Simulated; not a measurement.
CBCl2NO, SMILES `O=C=NB(Cl)Cl` at its PBE0-D4/def2-TZVP geometry, where that method's forces vanish. The species carries charge 0 and has multiplicity 1.

```json
{"atom": "O1", "x (Å)": "-1.005", "y (Å)": "2.143", "z (Å)": "-1.249"}
{"atom": "C2", "x (Å)": "-0.448", "y (Å)": "1.219", "z (Å)": "-0.831"}
{"atom": "N3", "x (Å)": "0.191", "y (Å)": "0.268", "z (Å)": "-0.466"}
{"atom": "B4", "x (Å)": "0.349", "y (Å)": "-0.773", "z (Å)": "0.463"}
{"atom": "Cl5", "x (Å)": "-0.777", "y (Å)": "-0.982", "z (Å)": "1.786"}
{"atom": "Cl6", "x (Å)": "1.689", "y (Å)": "-1.874", "z (Å)": "0.297"}
```

(1) For each bond, give half the difference of the two atoms' forces along it (eV/Å; positive pushes the atoms apart) under PBE-D4, r2SCAN-D4, B3LYP-D4, ωB97M-V in def2-TZVPP. (An estimate is asked.)

Answers

(1) The program gave:
```tsv
bond	length (Å)	PBE-D4	r2SCAN-D4	B3LYP-D4	ωB97M-V
O1–C2	1.157	1.02	0.40	0.29	0.00
C2–N3	1.202	0.18	0.01	-0.08	0.04
N3–B4	1.404	-0.28	-0.09	-0.08	0.05
B4–Cl5	1.750	0.14	0.07	0.16	0.05
B4–Cl6	1.743	0.13	0.07	0.14	0.06
```

B3LYP here is the variant with VWN-RPA as its local correlation; programs differ in this.

Wall times of runs on this molecule (6 atoms): PBE-D4/def2-TZVPP single point, 1.6 s; B3LYP-D4/def2-TZVPP single point, 2.9 s; wB97M-V/def2-TZVPP single point, 7.5 s; PBE0-D4/def2-TZVP vibrational analysis, 69 s. They ran on 4 threads of Arm Neoverse V2. The hosts were shared, so the times are rough. The program was a development build.
